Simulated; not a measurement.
Effect of the nuclear size on neutral copernicium, [Rn] 5f14 6d10 7s2. All-electron calculation, Dirac Kohn-Sham, PBE, spin-unpolarised, spherical densities, finite nucleus; Fermi nuclear charge, rms radius 6.07 fm. Program: a radial shooting solver on a logarithmic mesh with Libxc functionals. The rms radius is varied about that value; shifts are against it.

rms radius (fm)  total energy shift (eV)  density at nucleus (e/bohr^3)  1s1/2 shift (meV)  2s1/2 shift (meV)  6s1/2 shift (meV)  6p1/2 shift (meV)  7s1/2 shift (meV)  6d5/2 shift (meV)  7p1/2 (empty) shift (meV)
5.3612                              -596                      3.927e+07            -212000             -45200               -225              -29.4              -22.6               9.06                      0.915
5.7073                              -306                      3.706e+07            -109000             -23200               -116              -15.1              -11.6               4.66                      0.469
6.0716                                 0                      3.499e+07              0.000              0.000              0.000              0.000              0.000              0.000                      0.000
6.4298                               303                      3.317e+07             108000              22900                114               15.0               11.5              -4.60                     -0.461
6.9034                               705                      3.105e+07             251000              53400                265               35.0               26.7              -10.7                      -1.07

Slopes of the eigenvalues against <r^2> in GHz/fm^2, as finite differences over the two radii next to the reference (eigenvalue slopes, not the field-shift constants of lines): 1s1/2 5980000, 2s1/2 1270000, 6s1/2 6340, 6p1/2 831, 7s1/2 637, 6d5/2 -255, 7p1/2 (empty) -25.6.

Time and hardware: 5 timed runs behind this took 0.29 to 0.41 s of wall time each (median 0.33 s), on one thread (processor not recorded).
